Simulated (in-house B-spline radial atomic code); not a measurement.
Ionisation energies along the 8-electron series, configuration 1s2 2s2 2p1/2(2) 2p3/2(2), as differences of self-consistent energies. Dirac energy differences include first-order Breit, QED and recoil terms. NIST's values go from ground level to ground level; the uncertainty of those that are theory runs from under 0.1 % in few-electron ions to several per cent in heavy many-electron ones. Computed with a B-spline radial code for spherical atoms: Dirac-Hartree-Fock, jj configuration that fills j = l - 1/2 first, finite nuclei.

A number in brackets counts the electrons of a j subshell.

```tsv
ion	configuration after	ionisation energy (eV)	IE/(q+1)² (eV)	-ε less Coulomb ΔSCF (eV)	Breit and QED recoil part (eV)	tabulated value (eV)	tabulated kind	computed minus tabulated (eV)
Es91+	[He] 2s2 2p1/2(2) 2p3/2(1)	30642.1	3.6203	2.0712	-50.841	30700	tabulated theory	-58
Fm92+	[He] 2s2 2p1/2(2) 2p3/2(1)	?	?	?	?	?	tabulated theory	?
Md93+	[He] 2s2 2p1/2(2) 2p3/2(1)	31999.4	3.6215	2.0637	-54.168	32000	tabulated theory	-1
No94+	[He] 2s2 2p1/2(2) 2p3/2(1)	32690.0	3.6222	2.0596	-55.884	32700	tabulated theory	-10
Lr95+	[He] 2s2 2p1/2(2) 2p3/2(1)	?	?	?	?	?	tabulated theory	?
Rf96+	[He] 2s2 2p1/2(2) 2p3/2(1)	34095.3	3.6237	2.0504	-59.419	34100	tabulated theory	-5
Db97+	[He] 2s2 2p1/2(2) 2p3/2(1)	34810.0	3.6245	2.0453	-61.238	34800	tabulated theory	10
```

(1) Fill in the row of Fm92+.

(2) Fill in the row of Lr95+.

## Answers

(1) ionisation energy (eV): 31316.8; IE/(q+1)² (eV): 3.6209; -ε less Coulomb ΔSCF (eV): 2.0676; Breit and QED recoil part (eV): -52.487; tabulated value (eV): 31300; computed minus tabulated (eV): 17.

(2) ionisation energy (eV): 33388.6; IE/(q+1)² (eV): 3.6229; -ε less Coulomb ΔSCF (eV): 2.0552; Breit and QED recoil part (eV): -57.634; tabulated value (eV): 33400; computed minus tabulated (eV): -11.

Timing: 14 timed runs behind this took 0.12 to 0.28 s of wall time each (median 0.18 s), on one thread (processor not recorded).
